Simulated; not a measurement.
Results of a calculation; reference values are marked as such.
The actinium ion Ac2+ inside a hard spherical wall (all orbitals vanish at R), configuration held at [Rn] 7s1 and not refilled when levels cross. Code: a radial shooting solver on a logarithmic mesh with Libxc functionals. Model: scalar-relativistic Kohn-Sham, r2SCAN, spin-polarised, spherical densities, finite nucleus; open shells are filled with parallel spins first (spin-orbit coupling, left out, can overturn this in heavy ions); meta-GGA in the generalised Kohn-Sham scheme; Fermi nuclear charge, rms radius 5.6697 fm. Eigenvalues in eV for spin up, with the zero of energy where the potential of the charges vanishes at infinity; a dash marks a level that is unbound or too diffuse for the functional's potential to be trusted. A positive occupied level is held by the wall or, in an anion where self-interaction has pushed it up, behind a barrier. The pressure on the wall is -dE/dV.

R (bohr)	E (hartree)	kinetic (hartree)	e(5d)	e(6s)	e(6p)	e(7s)	e(6d, empty)	e(7p, empty)	pressure (GPa)
free	-25693.9365	29796.332	-95.880	-55.524	-34.429	-15.047	-14.291	-10.221	0
15	-25693.9365	29796.332	-95.880	-55.524	-34.429	-15.047	-14.291	-10.221	< 0.0001
12	-25693.9365	29796.332	-95.880	-55.524	-34.429	-15.047	-14.291	-10.219	< 0.0001
10	-25693.9364	29796.333	-95.875	-55.519	-34.424	-15.042	-14.287	-10.188	0.00344
7	-25693.9275	29796.417	-95.645	-55.299	-34.222	-14.719	-14.089	-9.131	0.595
3.5	-25692.6879	29802.860	-87.717	-48.708	-27.214	11.313	-1.748	30.119	405
2	-25669.5201	29893.061	-40.486	13.347	54.488	232.90	115.36	288.45	34300

Timing: 7 timed runs behind this took 0.26 to 0.36 s of wall time each (median 0.28 s), on one thread (processor not recorded).
